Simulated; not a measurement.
Program: an electronic-structure code.

input.yaml

```yaml
crystal:
  periodic: [false, false, false]
  atoms:
    - { symbol: Si, position_ang: [-0.306975, -0.285176, -0.225436] }
    - { symbol: S, position_ang: [0.435623, 1.225682, 1.225731] }
    - { symbol: H, position_ang: [-1.649195, 0.271447, -0.571493] }
    - { symbol: H, position_ang: [0.689234, -0.348977, -1.338619] }
    - { symbol: "N", position_ang: [-0.515266, -1.903417, 0.357033] }
    - { symbol: H, position_ang: [0.354626, 2.351831, -0.6196] }
    - { symbol: F, position_ang: [0.165859, 2.453463, -1.548742] }
    - { symbol: H, position_ang: [1.737717, 0.829228, 1.151366] }
    - { symbol: H, position_ang: [-1.217269, -2.095389, 1.076759] }
    - { symbol: H, position_ang: [0.305746, -2.49869, 0.493001] }
magnetization:
  spin_polarized: true
basis:
  gaussian: { orbitals: def2-SVP }
hamiltonian:
  xc: pbe
  dispersion: d4
neb:
  order_check: false
  images: 5
  f_tol: 0.05
  max_iterations: 8
  optimiser: fire
  climbing: immediate
  final_atoms:
    - { symbol: Si, position_ang: [-0.306975, -0.285176, -0.225436] }
    - { symbol: S, position_ang: [0.435623, 1.225682, 1.225731] }
    - { symbol: H, position_ang: [-1.649195, 0.271447, -0.571493] }
    - { symbol: H, position_ang: [0.689234, -0.348977, -1.338619] }
    - { symbol: "N", position_ang: [-0.515266, -1.903417, 0.357033] }
    - { symbol: H, position_ang: [0.354626, 2.351831, -0.6196] }
    - { symbol: F, position_ang: [0.165859, 2.453463, -1.548742] }
    - { symbol: H, position_ang: [1.737717, 0.829228, 1.151366] }
    - { symbol: H, position_ang: [-1.217269, -2.095389, 1.076759] }
    - { symbol: H, position_ang: [0.305746, -2.49869, 0.493001] }
  initial_path: idpp
```

Run as:

```bash
$ dft run input.yaml --threads 2 --pin off --max-ram 3072MiB --backend cpu --events-out ev --progress --plain --runs-dir out
```

**Question.** What happens when this is run?

**Answer.** The input was rejected before any iteration.

```
Error: invalid value for `neb.final_atoms`: is identical to crystal.atoms — the two endpoints must differ for a path to exist
```

The PBE-D4/def2-SVP path search behind this (10 atoms in its input) lasted 0.02 s of wall time on 2 threads of Intel Xeon Platinum 8581C (Emerald Rapids). The host was shared, so the time is rough. The program was a development build.
